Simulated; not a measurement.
The multiplicity was assumed; other spin states weren't computed. def2 core potentials replace the inner electrons of Pd. The geometry has D4h symmetry (within 0.05 Å) and had no frequency check at the DFT level, so a distortion to lower symmetry isn't ruled out.

Species: Pd2(HCO2)4 (charge 0, multiplicity 1).

Level of theory: the program with r2SCAN-D4/def2-SVP. No frequencies were computed at this level.

Input:
```yaml
crystal:
  periodic: [false, false, false]
  atoms:
    - { symbol: Pd, position_ang: [-0.001661, -0.006401, 1.286662] }
    - { symbol: Pd, position_ang: [0.001636, 0.006442, -1.286676] }
    - { symbol: O, position_ang: [2.036619, -0.00799, 1.124992] }
    - { symbol: O, position_ang: [2.03939, 0.003748, -1.132229] }
    - { symbol: C, position_ang: [2.569342, -0.002781, -0.002996] }
    - { symbol: H, position_ang: [3.679561, -0.003756, -0.001609] }
    - { symbol: O, position_ang: [0.000338, 2.032517, 1.127576] }
    - { symbol: O, position_ang: [0.003573, 2.04355, -1.129648] }
    - { symbol: C, position_ang: [0.002374, 2.569365, 0.001515] }
    - { symbol: H, position_ang: [0.003208, 3.67957, 0.006999] }
    - { symbol: O, position_ang: [-2.039396, -0.003887, 1.132241] }
    - { symbol: O, position_ang: [-2.036644, 0.007917, -1.124982] }
    - { symbol: C, position_ang: [-2.569355, 0.002685, 0.00301] }
    - { symbol: H, position_ang: [-3.679573, 0.003923, 0.001629] }
    - { symbol: O, position_ang: [-0.003477, -2.043514, 1.129656] }
    - { symbol: O, position_ang: [-0.000306, -2.032498, -1.127565] }
    - { symbol: C, position_ang: [-0.00241, -2.569342, -0.001501] }
    - { symbol: H, position_ang: [-0.003218, -3.679548, -0.006976] }
basis:
  gaussian: { orbitals: def2-svp }
hamiltonian:
  xc: r2scan
  dispersion: d4
relax:
  max_steps: 150
```

Output:

```
Functional definition: r2SCAN
2576 factors; their error is unknown
mean field evaluation 1: about -27517.5712 eV, gradient 8.5e1 eV
mean field evaluation 2: about -27496.2397 eV, gradient 1.4e2 eV
mean field evaluation 4: about -27529.8223 eV, gradient 1.3e1 eV
mean field evaluation 8: about -27530.2224 eV, gradient 1.9e-1 eV
mean field evaluation 16: about -27530.1294 eV, gradient 2.4e-3 eV
mean field -27530.12937020 eV, -1011.7135937630 hartree, gradient 2.2e-5 eV, S^2 0.000000; 1 other end points of the search recorded, 0 dependent functions left out
reference -27530.12939804 eV, -1011.7135947861 hartree; 64, 64 occupied and 186, 186 virtual orbitals, 2576 factors
relax step   1: F+E_penalty+E_count = -27530.34977584 eV  Δ(F+E_penalty+E_count) = +0.000e0 eV  max|allowed force component| = 1.072e0 eV/Å  Δτ_max = 0.0000 Å  (59 SCF iters, accepted)
these checks for a lower state are left out or cut short: starts, cluster_reference, orbital_swaps, neighbouring_geometries, increment
2576 factors; their error is unknown
mean field evaluation 32: about -27530.1986 eV, gradient 2.9e-1 eV
mean field -27530.19873309 eV, -1011.7161428021 hartree, gradient 6.6e-6 eV, S^2 0.000000; 0 other end points of the search recorded, 0 dependent functions left out
reference -27530.19876097 eV, -1011.7161438265 hartree; 64, 64 occupied and 186, 186 virtual orbitals, 2576 factors
relax step   2: F+E_penalty+E_count = -27530.42663867 eV  Δ(F+E_penalty+E_count) = -7.686e-2 eV  max|allowed force component| = 2.783e-1 eV/Å  Δτ_max = 0.0264 Å  (35 SCF iters, accepted)
these checks for a lower state are left out or cut short: starts, cluster_reference, orbital_swaps, neighbouring_geometries, increment
2576 factors; their error is unknown
mean field -27530.20569462 eV, -1011.7163986337 hartree, gradient 6.1e-6 eV, S^2 0.000000; 0 other end points of the search recorded, 0 dependent functions left out
reference -27530.20572254 eV, -1011.7163996596 hartree; 64, 64 occupied and 186, 186 virtual orbitals, 2576 factors
relax step   3: F+E_penalty+E_count = -27530.43164797 eV  Δ(F+E_penalty+E_count) = -5.009e-3 eV  max|allowed force component| = 1.088e-1 eV/Å  Δτ_max = 0.0075 Å  (37 SCF iters, accepted)
these checks for a lower state are left out or cut short: starts, cluster_reference, orbital_swaps, neighbouring_geometries, increment
2576 factors; their error is unknown
mean field -27530.20431453 eV, -1011.7163479162 hartree, gradient 6.3e-6 eV, S^2 0.000000; 0 other end points of the search recorded, 0 dependent functions left out
reference -27530.20434246 eV, -1011.7163489425 hartree; 64, 64 occupied and 186, 186 virtual orbitals, 2576 factors
relax step   4: F+E_penalty+E_count = -27530.43195685 eV  Δ(F+E_penalty+E_count) = -3.089e-4 eV  max|allowed force component| = 3.644e-2 eV/Å  Δτ_max = 0.0054 Å  (37 SCF iters, accepted)
these checks for a lower state are left out or cut short: starts, cluster_reference, orbital_swaps, neighbouring_geometries, increment
2576 factors; their error is unknown
mean field -27530.20601659 eV, -1011.7164104657 hartree, gradient 6.1e-6 eV, S^2 0.000000; 0 other end points of the search recorded, 0 dependent functions left out
reference -27530.20604451 eV, -1011.7164114917 hartree; 64, 64 occupied and 186, 186 virtual orbitals, 2576 factors
relax step   5: F+E_penalty+E_count = -27530.43215405 eV  Δ(F+E_penalty+E_count) = -1.972e-4 eV  max|allowed force component| = 4.644e-2 eV/Å  Δτ_max = 0.0030 Å  (37 SCF iters, accepted)
these checks for a lower state are left out or cut short: starts, cluster_reference, orbital_swaps, neighbouring_geometries, increment
2576 factors; their error is unknown
mean field -27530.20562662 eV, -1011.7163961348 hartree, gradient 1.5e-5 eV, S^2 0.000000; 0 other end points of the search recorded, 0 dependent functions left out
reference -27530.20565454 eV, -1011.7163971607 hartree; 64, 64 occupied and 186, 186 virtual orbitals, 2576 factors
relax step   6: F+E_penalty+E_count = -27530.43228943 eV  Δ(F+E_penalty+E_count) = -1.354e-4 eV  max|allowed force component| = 3.714e-3 eV/Å  Δτ_max = 0.0017 Å  (29 SCF iters, accepted)
2576 factors; their error is unknown
mean field evaluation 64: about -27530.2957 eV, gradient 2.9e-1 eV
mean field -27530.20562662 eV, -1011.7163961348 hartree, gradient 1.4e-5 eV, S^2 0.000000; 2 other end points of the search recorded, 0 dependent functions left out
reference -27530.20565454 eV, -1011.7163971607 hartree; 64, 64 occupied and 186, 186 virtual orbitals, 2576 factors
Total energy: -27530.43231734 eV, -1011.7247268650 hartree
Atom 0 at     0.000674    -0.002301     1.307256 Å, force     0.000201     0.000623     0.003699 eV/Å
Atom 1 at    -0.000678     0.002296    -1.307244 Å, force    -0.000253    -0.000305    -0.003714 eV/Å
Atom 2 at     2.039487    -0.004018     1.142841 Å, force     0.000328     0.000056     0.000097 eV/Å
Atom 3 at     2.038262     0.000076    -1.145144 Å, force     0.000634    -0.000179     0.000269 eV/Å
Atom 4 at     2.575286    -0.002531    -0.001432 Å, force    -0.001673    -0.000102    -0.000257 eV/Å
Atom 5 at     3.685634    -0.003717    -0.002038 Å, force     0.000936     0.000132    -0.000000 eV/Å
Atom 6 at     0.002526     2.036909     1.147400 Å, force     0.000096     0.000168     0.000145 eV/Å
Atom 7 at     0.001390     2.040845    -1.140586 Å, force    -0.000025     0.000760     0.000412 eV/Å
Atom 8 at     0.002486     2.575289     0.004342 Å, force    -0.000026    -0.001684    -0.000388 eV/Å
Atom 9 at     0.003574     3.685638     0.006231 Å, force    -0.000008     0.000852     0.000025 eV/Å
Atom 10 at    -2.038270    -0.000072     1.145155 Å, force    -0.000589     0.000090    -0.000214 eV/Å
Atom 11 at    -2.039495     0.004041    -1.142829 Å, force    -0.000322    -0.000160    -0.000070 eV/Å
Atom 12 at    -2.575295     0.002532     0.001445 Å, force     0.001687     0.000063     0.000187 eV/Å
Atom 13 at    -3.685644     0.003678     0.002051 Å, force    -0.000902    -0.000063    -0.000007 eV/Å
Atom 14 at    -0.001378    -2.040844     1.140594 Å, force     0.000050    -0.000719    -0.000298 eV/Å
Atom 15 at    -0.002527    -2.036907    -1.147391 Å, force    -0.000074    -0.000154    -0.000194 eV/Å
Atom 16 at    -0.002471    -2.575284    -0.004333 Å, force    -0.000110     0.001581     0.000333 eV/Å
Atom 17 at    -0.003561    -3.685631    -0.006223 Å, force     0.000051    -0.000960    -0.000024 eV/Å
Dipole moment:     0.000006    -0.000013     0.000003 e Å
```

Cost: very roughly 5 core-minutes.
